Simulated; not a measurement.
GeH$_{5}$N$_{2}$ (`[NH][GeH2][NH2]`) radical. The species carries charge 0 and has multiplicity 2.

```xyz
8

N    -1.7398   -0.0229   -0.3972
Ge    0.0728   -0.4146   -0.2362
N     0.7874    1.0782    0.5428
H    -2.1778   -0.7001   -1.0304
H     0.1473   -1.7161    0.6061
H     0.7937   -0.6224   -1.5822
H     0.3307    1.3487    1.4030
H     1.7857    1.0492    0.6941
```

**Question.** What are the harmonic wavenumbers in cm⁻¹ at PBE0-D4/def2-TZVP (finite differences of forces, unscaled)? (Best estimate.)

**Answer.** The program gave: 112, 210, 255, 462, 524, 641, 657, 713, 735, 862, 900, 929, 1576, 2074, 2135, 3449, 3563, 3660.

**Question.** Is this a minimum?

**Answer.** Yes, all 18 modes are real.

**Question.** Give the ideal-gas thermochemistry at 298.15 K and 1 bar (rigid rotor, harmonic oscillator; point group C1, symmetry number 1).

**Answer.** Zero-point energy 140.3 kJ/mol; H(298) − E = 157.7 kJ/mol; entropy 315.5 J/(mol·K), of which translation 167.0, rotation 100.6, vibration 42.2, electronic 5.8; G(298) − E = 63.6 kJ/mol.

**Question.** Rotational constants (cm⁻¹)?

**Answer.** 0.4809, 0.221, 0.1624.

Wall-clock times of runs on this molecule (8 atoms): PBE0-D4/def2-TZVP relaxation, 19 s; PBE0-D4/def2-TZVP vibrational analysis, 55 s. They ran on 4 threads (processor not recorded). The program was a development build.
